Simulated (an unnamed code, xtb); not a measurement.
One start relaxed at several levels (xtb for GFN2-xTB, else the unnamed code in def2-TZVP with def2 ECPs; the unnamed code runs restricted): ZrHCl3, start shape: tetrahedral.

```xyz
5

Zr     0.0426     0.0903     0.0950
H      0.6603     1.3997     1.4733
Cl    -0.3680     1.3677    -2.2341
Cl    -2.2515    -1.0507     0.9077
Cl     1.9166    -1.8070    -0.2420
```
Charge 0, spin multiplicity 1.

Bonds are judged by distance (1.2 times the sum of covalent radii, 1.32 for bridging hydrogen, 1.5 where pieces are held stiffly; atoms across a flat four-ring of two O, N, S or halogen bridges, and doubly bridged s-block atoms, are not joined).

```
level       first stationary point  lowering from it (kcal/mol)                                                   final structure  point group  Cl–Zr bonds (Å)  Zr–H bonds (Å)  lowest mode (cm⁻¹)  rough cost (core-s, shared machine)
----------  ----------------------  ---------------------------  ----------------------------------------------------------------  -----------  ---------------  --------------  ------------------  -----------------------------------
GFN2-xTB                   minimum                          0.0  same bonds, four-coordinate with largest angles of 117° and 117°          C3v            2.274           1.758                  98                                    -
PBE-D3(BJ)                 minimum                          0.0                                                                 ?          C3v                ?               ?                  90                                   80
```

Q: Estimate the withheld PBE-D3(BJ) entries.

A: 
- PBE-D3(BJ), final structure: same bonds, tetrahedral
- PBE-D3(BJ), Cl–Zr bonds (Å): 2.327 to 2.328
- PBE-D3(BJ), Zr–H bonds (Å): 1.838
